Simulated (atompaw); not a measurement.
## Pseudopotential generation for Ag: PAW (atompaw), PBE, non-relativistic.

```
Element                 : Ag (Z = 47)
Generator               : atompaw 4.2.0.5
Type                    : PAW
Functional              : PBE
Relativity              : non-relativistic
Frozen core             : [Ar] 3d10
Valence charge          : 19
Reference configuration : 4s2 4p6 4d10 5s0 5p0 (charge +1)
Partial waves           : 4s (bound): rc 1.45 bohr; 5s (bound, empty): rc 1.80 bohr; 4p (bound): rc 1.05 bohr; 5p (bound, empty): rc 1.80 bohr; 4d (bound): rc 1.80 bohr; 4d channel at 0.6 Ry: rc 1.80 bohr
Local potential         : troulliermartins scheme with l = 3 at 0 Ry, radius 1.20 bohr
Core correction         : smooth core density matched at 1.10 bohr
Augmentation charge     : sinc compensation charge, radius 1.80 bohr; PAW radius 1.80 bohr; waves and projectors: custom polynom2 7 10 vanderbiltortho
```

What the tests gave:

| Quantity | Value |
| --- | --- |
| Cutoffs needed | 300 Ry and over 300 Ry (the cutoffs (Ry, on a coarse ladder) from which the occupation-weighted sum of valence levels, in a spherical-Bessel basis at the reference potential, stays within 10 and 1 mRy of its value at 400 Ry) |
| Ghost test | ghost state, extra bound levels that the all-electron valence spectrum of the same l lacks: s at -14.0 eV; a true bound ghost makes a file unfit for plane-wave use (spherical-Bessel basis up to 400 Ry, 20 bohr box) |
| Lowest eigenvalue of the overlap operator | 0.58 (p channel) |
| Overlap eigenvalues printed by atompaw (projector basis) | 0.507, 0.644, 0.807, 52.7, 418, 2.03e+03 |
| Share of each valence orbital outside the PAW sphere | 4s 2 %, 5s 89 %, 4p 3 %, 5p 96 %, 4d 21 % |

Generation and tests took about 0.44 s on one core of a shared server CPU.
